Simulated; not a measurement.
`BCOC` + `CC[SiH3]` → `BC[SiH2]CC` + CH₃OH  (formal exchange of groups at a C–O bond)

Calculated with an electronic-structure code (gas phase, PBE0-D4/def2-TZVP geometries, no zero-point term in ΔE). CBS: MP2 limit from def2 TZ/QZ plus the TZ coupled-cluster correction, frozen cores. This one scheme is used for every species. DFT in def2-TZVPP. Each species was taken in one conformer, which may not be the lowest.

| level | ΔE (kJ/mol) |
| --- | --- |
| PBE-D4 | -97.2 |
| r2SCAN-D4 | -98.4 |
| ωB97X-V | -91.8 |
| r2SCAN | -96.9 |
| MP2/def2-TZVPP | -106.8 |
| CCSD/def2-TZVPP | -96.2 |
| MP2/def2-QZVPP | -109.4 |
| MP2/CBS(def2) | -111.1 |

Q: What does CCSD(T)/CBS give? (An estimate is asked.)

A: The calculation gave: -102.8 kJ/mol. The listed levels differ from it by 5.6, 4.4, 11.0, 5.9, -4.0, 6.6, -6.6, -8.3 kJ/mol.

Largest T1 diagnostic among the species: 0.010.

The D4 term adds −7.9 kJ/mol with B3LYP and −4.7 kJ/mol with PBE0; it sums over pairs of atoms, weighted by their polarisabilities, and B3LYP, whose exchange is more repulsive, gets the larger term. From PBE to PBE0 (25 % exact exchange), in def2-TZVPP and without D4, ΔE moves by −3.2 kJ/mol.

B3LYP here is the variant with VWN-RPA as its local correlation; programs differ in this.

CCSD(T)/CBS has its own doubt, a few kJ/mol and more with outer-core shells, so smaller differences from it don't rank the levels.

Wall times of runs on species here (6 to 16 atoms): PBE0-D4/def2-TZVPP single point (4 runs), 1.2 to 4.9 s each on 2 to 4 threads; PBE0-D4/def2-TZVP vibrational analysis (3 runs), 29 s to 2.5 min each on 2 threads. The processor was Arm Neoverse V1 (where recorded). Some hosts were shared, so the times are rough. The program was a development build.
